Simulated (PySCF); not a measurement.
Geometry:
```csv
atom,x (Å),y (Å),z (Å)
Cu1,-0.008,0.007,-0.667
C2,0.004,0.000,1.145
O3,0.018,-0.010,2.274
Cl4,-0.014,0.002,-2.752
```

Geometry: PBE0-D3(BJ)/def2-SVP; GIAO absolute shieldings from PySCF 2.14.0 with density-fitted response routines, gas phase, non-relativistic, averaged over equivalent atoms.

At PBE0/pcSseg-1 (pcSseg-2 on Cu) (131 basis functions, 8.2 s wall time on 1 thread of an Arm Neoverse V2, shared host):
```json
{"atoms": "Cu1", "σ (ppm)": "827.3"}
{"atoms": "C2", "σ (ppm)": "12.8"}
{"atoms": "O3", "σ (ppm)": "-38.0"}
{"atoms": "Cl4", "σ (ppm)": "1009.7"}
```

Estimate the result of repeating the calculation with PBE/pcSseg-1 (pcSseg-2 on Cu).

Answers


```
atoms  σ at PBE/pcSseg-1 (pcSseg-2 on Cu)  change
  Cu1                               598.6  -228.7
   C2                                22.9   +10.1
   O3                               -17.5   +20.5
  Cl4                               931.5   -78.2
```

The largest change is at Cu1 (Cu bonded to C, Cl). Cost: 131 basis functions, 9.3 s wall time on 1 thread of an Arm Neoverse V2, shared host.
